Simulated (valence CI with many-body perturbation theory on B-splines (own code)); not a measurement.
# Rg28+: calculated level list

Method: valence CI with perturbative core correlation (CI+MBPT): five valence electrons over a frozen Dirac-Fock core [Xe] 4f14 5d10, a basis of 7 s, 7 p, 7 d, 7 f, 4 g, 2 h functions for each j, with the one-electron correlation potential Σ1, the two-electron term Σ2, the three-electron term Σ3, Breit, model QED; selected CI, second order for the rest, scaled by the run's own slope (own B-spline code, finite nucleus).

No measured spectrum was set against this ion. As an estimate, large intervals hold to a few tenths of a per cent, small ones and those within an open d or f shell to about a per cent. Among the levels kept, up to 1000 cm⁻¹ of a level comes from second order outside the variational space, and about a tenth of that is noise between levels of different J, which matters for small intervals. The start configuration was taken from a lighter ion of the sequence.

Levels 1 to 45 of 207, with energies above the lowest level, (5f5/2^4 6s) J=7/2. "Leading %" is the weight of the configuration and term that name the level; weights of strongly mixed levels are sums over their largest components and can fall short. In the jj column 3d3/2^4 stands for four electrons in 3d with j = 3/2. Lifetimes count E1, E2, E3, M1 and M2 decay at the calculated energies, and are blank where another channel may lead or the interval is too uncertain; long ones can be off by a factor of two.

```
No.  Configuration  Term     J  E (eV)  Leading %  Second component  Lifetime                 Leading jj
  1          5f⁴6s    ⁶I   7/2   0.000         53     34 % 5f⁴6s ⁴H                    5f5/2^4 6s (86 %)
  2            5f⁵   ⁴G°   5/2   1.092         35      20 % 5f⁵ ⁶H°    159 ms             5f5/2^5 (91 %)
  3          5f⁴6s    ⁶I   9/2   1.652         30     23 % 5f⁴6s ⁴H   11.1 ms          5f5/2^4 6s (85 %)
  4          5f⁴6s    ⁴F   3/2   3.072         41     19 % 5f⁴6s ⁶G   1.38 ms          5f5/2^4 6s (94 %)
  5          5f⁴6s    ⁴F   5/2   3.652         23     17 % 5f⁴6s ⁴D   1.22 ms          5f5/2^4 6s (91 %)
  6         5f³6s²   ⁴I°   9/2   4.019         61   30 % 5f³6s² ²H°   10.8 ms        5f5/2^3 6s^2 (95 %)
  7          5f⁴6s    ⁶I  11/2   6.670         64     17 % 5f⁴6s ⁴H    296 μs    5f5/2^3 5f7/2 6s (88 %)
  8            5f⁵   ⁶H°   7/2   6.847         45      35 % 5f⁵ ⁴G°    200 μs       5f5/2^4 5f7/2 (93 %)
  9          5f⁴6s    ⁶I   9/2   6.960         49     13 % 5f⁴6s ²H    236 μs    5f5/2^3 5f7/2 6s (78 %)
 10         5f³6s²   ²D°   3/2   7.088         38   34 % 5f³6s² ⁴F°   83.1 μs        5f5/2^3 6s^2 (89 %)
 11            5f⁵   ⁶H°   5/2   7.482         32      14 % 5f⁵ ⁴D°    263 μs       5f5/2^4 5f7/2 (88 %)
 12          5f⁴6s    ⁶F   1/2   7.732         68     28 % 5f⁴6s ⁴D    654 μs    5f5/2^3 5f7/2 6s (95 %)
 13            5f⁵   ⁶F°   3/2   7.928         33      32 % 5f⁵ ⁴F°    352 μs       5f5/2^4 5f7/2 (89 %)
 14          5f⁴6s    ⁴G   7/2   8.083         27     22 % 5f⁴6s ⁶I    244 μs    5f5/2^3 5f7/2 6s (86 %)
 15          5f⁴6s    ⁶F   3/2   8.446         38     26 % 5f⁴6s ⁶G   80.8 μs    5f5/2^3 5f7/2 6s (94 %)
 16          5f⁴6s    ⁴P   1/2   8.584         45     33 % 5f⁴6s ⁶D    108 ms          5f5/2^4 6s (88 %)
 17            5f⁵   ⁶F°   1/2   8.640         44      33 % 5f⁵ ⁴D°   1.13 ms       5f5/2^4 5f7/2 (88 %)
 18          5f⁴6s    ⁶I  13/2   8.688         38     31 % 5f⁴6s ⁴K   5.18 ms    5f5/2^3 5f7/2 6s (82 %)
 19          5f⁴6s    ⁶G   5/2   8.815         42     26 % 5f⁴6s ⁴G    453 μs    5f5/2^3 5f7/2 6s (95 %)
 20            5f⁵   ⁶H°   9/2   9.286         33      16 % 5f⁵ ²H°    397 μs       5f5/2^4 5f7/2 (80 %)
 21          5f⁴6s    ⁴I   9/2   9.353         43     14 % 5f⁴6s ⁴G    236 μs    5f5/2^3 5f7/2 6s (97 %)
 22         5f³6s²   ⁴G°   5/2   9.408         44   31 % 5f³6s² ²F°    108 μs        5f5/2^3 6s^2 (89 %)
 23            5f⁵   ²L°  15/2   9.477         27      21 % 5f⁵ ²K°    1.23 s       5f5/2^4 5f7/2 (95 %)
 24          5f⁴6s    ⁴K  15/2   9.493         32     22 % 5f⁴6s ⁴L    103 ms    5f5/2^3 5f7/2 6s (89 %)
 25          5f⁴6s    ⁶F   7/2   9.504         36     24 % 5f⁴6s ⁴F    170 μs    5f5/2^3 5f7/2 6s (91 %)
 26          5f⁴6s    ⁴P   5/2   9.776         27     26 % 5f⁴6s ⁶S    393 μs    5f5/2^3 5f7/2 6s (90 %)
 27          5f⁴6s    ⁴K  11/2   9.847         46     28 % 5f⁴6s ⁴I    744 μs    5f5/2^3 5f7/2 6s (93 %)
 28            5f⁵   ⁴I°  11/2   9.862         20   16 % 5f³6s² ⁴I°    674 μs       5f5/2^4 5f7/2 (72 %)
 29          5f⁴6s    ⁴K  17/2  10.330         28     23 % 5f⁴6s ²L    129 ms    5f5/2^3 5f7/2 6s (90 %)
 30            5f⁵   ⁴I°  13/2  10.367         20      19 % 5f⁵ ⁴L°   7.57 ms       5f5/2^4 5f7/2 (84 %)
 31            5f⁵   ⁶F°   7/2  10.537         24      17 % 5f⁵ ⁴F°   1.10 ms       5f5/2^4 5f7/2 (71 %)
 32          5f⁴6s    ⁴L  13/2  10.737         38     22 % 5f⁴6s ²K   2.35 ms    5f5/2^3 5f7/2 6s (89 %)
 33          5f⁴6s    ²G   7/2  10.850         33     18 % 5f⁴6s ⁶G   37.7 μs    5f5/2^3 5f7/2 6s (86 %)
 34          5f⁴6s    ⁴F   3/2  10.932         34     33 % 5f⁴6s ²D    223 μs    5f5/2^3 5f7/2 6s (93 %)
 35          5f⁴6s    ⁴M  15/2  11.021         34     33 % 5f⁴6s ²L   16.7 ms    5f5/2^3 5f7/2 6s (94 %)
 36         5f³6s²   ⁴I°  11/2  11.142         66   10 % 5f³6s² ²H°    163 μs  5f5/2^2 5f7/2 6s^2 (75 %)
 37          5f⁴6s    ⁴G   5/2  11.422         40     14 % 5f⁴6s ⁴F   6.62 μs    5f5/2^3 5f7/2 6s (92 %)
 38          5f⁴6s    ²F   5/2  11.527         29     22 % 5f⁴6s ⁴G   46.5 μs    5f5/2^3 5f7/2 6s (87 %)
 39            5f⁵   ²G°   9/2  11.642         15      14 % 5f⁵ ⁴G°   80.6 μs       5f5/2^4 5f7/2 (67 %)
 40          5f⁴6s    ⁴G  11/2  11.683         27     15 % 5f⁴6s ²H    500 μs    5f5/2^3 5f7/2 6s (84 %)
 41          5f⁴6s    ⁴F   3/2  11.989         21     18 % 5f⁴6s ²P   16.4 μs    5f5/2^3 5f7/2 6s (93 %)
 42          5f⁴6s    ⁴I   9/2  12.380         26     16 % 5f⁴6s ²H    306 μs    5f5/2^3 5f7/2 6s (92 %)
 43            5f⁵   ⁴F°   5/2  12.401         19      17 % 5f⁵ ⁴P°   49.4 μs       5f5/2^4 5f7/2 (68 %)
 44          5f⁴6s    ⁴F   9/2  12.617         20     20 % 5f⁴6s ⁶F    548 μs    5f5/2^3 5f7/2 6s (77 %)
 45         5f³6s²   ²G°   9/2  13.008         27   22 % 5f³6s² ⁴I°   28.4 μs  5f5/2^2 5f7/2 6s^2 (76 %)
```

Where two levels of one J and parity lie close, their mixing, g and order are uncertain.

The ionisation energy to 5f⁴ ⁵I4 of the next ion comes out as 752.53 eV. All 207 levels together are meant to be complete up to 24.633 eV.

Time and hardware: the run behind this took 22 min on one thread of Intel Xeon at 2.3 GHz. The host was shared with other jobs.
